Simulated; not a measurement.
The numbers below are computed, except where a source is named.
Trend from Hf3+ to Rn3+: ionisation energy by Delta-SCF between NIST ground configurations, and size. Level of theory: scalar-relativistic Kohn-Sham, PBEsol, spin-polarised, spherical densities, finite nucleus; open shells are filled with parallel spins first (spin-orbit coupling, left out, can overturn this in heavy ions); Fermi nuclear charge, rms radius of each element as measured or else 0.836 A^(1/3) + 0.57 fm (a radial shooting solver on a logarithmic mesh with Libxc functionals).

| species | configuration | configuration of the ion | IE (eV) | NIST (eV) | kind | -e(HOMO) (eV) | outermost | <r> outermost (bohr) | r at 0.001 e/bohr^3 (bohr) |
|---|---|---|---|---|---|---|---|---|---|
| Hf3+ | [Xe] 4f14 5d1 | [Xe] 4f14 | 33.051 | 33.37 | semi-emp. | 27.523 (5d) | 5d | 1.93 | 3.27 |
| Ta3+ | [Xe] 4f14 5d2 | [Xe] 4f14 5d1 | 35.657 | 35 | theory | 29.883 (5d) | 5d | 1.83 | 3.37 |
| W3+ | [Xe] 4f14 5d3 | [Xe] 4f14 5d2 | 38.158 | 38.2 | semi-emp. | 32.146 (5d) | 5d | 1.75 | 3.40 |
| Re3+ | [Xe] 4f14 5d4 | [Xe] 4f14 5d3 | 40.578 | 39 | theory | 34.336 (5d) | 5d | 1.67 | 3.39 |
| Os3+ | [Xe] 4f14 5d5 | [Xe] 4f14 5d4 | 42.936 | 41 | theory | 36.473 (5d) | 5d | 1.60 | 3.37 |
| Ir3+ | [Xe] 4f14 5d6 | [Xe] 4f14 5d5 | 41.416 | 40 | theory | 35.110 (5d) | 5d | 1.55 | 3.35 |
| Pt3+ | [Xe] 4f14 5d7 | [Xe] 4f14 5d6 | 44.124 | 43 | theory | 37.551 (5d) | 5d | 1.49 | 3.32 |
| Au3+ | [Xe] 4f14 5d8 | [Xe] 4f14 5d7 | 46.708 | 45 | theory | 39.885 (5d) | 5d | 1.44 | 3.28 |
| Hg3+ | [Xe] 4f14 5d9 | [Xe] 4f14 5d8 | 49.201 | 48.6 | exp. | 42.142 (5d) | 5d | 1.39 | 3.24 |
| Tl3+ | [Xe] 4f14 5d10 | [Xe] 4f14 5d9 | 51.628 | 51.14 | exp. | 44.344 (5d) | 5d | 1.34 | 3.20 |
| Pb3+ | [Xe] 4f14 5d10 6s1 | [Xe] 4f14 5d10 | 42.975 | 42.333 | exp. | 38.034 (6s) | 6s | 2.09 | 3.37 |
| Bi3+ | [Hg] | [Xe] 4f14 5d10 6s1 | 45.160 | 45.4 | exp. | 40.068 (6s) | 6s | 2.01 | 3.45 |
| Po3+ | [Hg] 6p1 | [Hg] | 34.884 | 36 | theory | 30.505 (6p) | 6p | 2.35 | 3.67 |
| At3+ | [Hg] 6p2 | [Hg] 6p1 | 37.854 | 39.650 | semi-emp. | 33.168 (6p) | 6p | 2.25 | 3.74 |
| Rn3+ | [Hg] 6p3 | [Hg] 6p2 | 40.627 | 37 | theory | 35.689 (6p) | 6p | 2.15 | 3.75 |

Reference values: NIST Atomic Spectra Database (exp. = measured, semi-emp. = semi-empirical, theory = theoretical value adopted there). Open shells are spherical and high-spin; term and fine-structure splittings are not resolved. Spin-orbit splitting is averaged out at the scalar-relativistic level.

Time and hardware: 30 timed runs behind this took 0.35 to 0.54 s of wall time each (median 0.45 s), on one thread (processor not recorded).
